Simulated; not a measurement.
Reaction (redistribution): `FC(F)(F)C1=CC(C(F)(F)F)=[O+][Zn-]([Cl])[O]1` + `[OH][Zn][O][SiH3]` → `[SiH3][O][Zn][Cl]` + `[OH][Zn-]1[O]C(C(F)(F)F)=CC(C(F)(F)F)=[O+]1`

Isolated molecules relaxed with PBE0-D4/def2-TZVP; ΔE leaves out vibrations. CBS: MP2 limit from def2 TZ/QZ plus the TZ coupled-cluster correction, frozen cores. DFT in def2-TZVPP. HSE06 is defined as in plane-wave codes. Scalar relativity is left out up to krypton. One conformer a species, not always the lowest.

Q: Is it downhill or uphill in electronic energy at CCSD(T)/CBS, and by how much? (An estimate is asked.)

A: the program gave: Uphill: ΔE = +6.7 kJ/mol.

Q: What do these levels give: BLYP-D4, BLYP, HSE06, BHLYP, HF/def2-TZVPP, SCS-MP2/def2-TZVPP? (Estimate.)

A: the program gave: BLYP-D4 7.3, BLYP 6.4, HSE06 7.4, BHLYP 7.3, HF/def2-TZVPP 6.5, SCS-MP2/def2-TZVPP 7.9 kJ/mol.

Largest T1 diagnostic among the species: 0.016.

Leaving LDA and LC-ωPBE aside and taking each functional with its dispersion term where it has one, the values, not all of them listed here, spread over 1.9 kJ/mol, from BLYP-D4 to B97M-V.

Wall times of runs on species here: PBE0-D4/def2-TZVP vibrational analysis (3 runs), 68 to 98 s each. They ran on 4 to 11 threads of various AMD EPYC and Arm Neoverse processors, plus one NVIDIA H100 GPU for one of the runs. Shared hosts; development build.
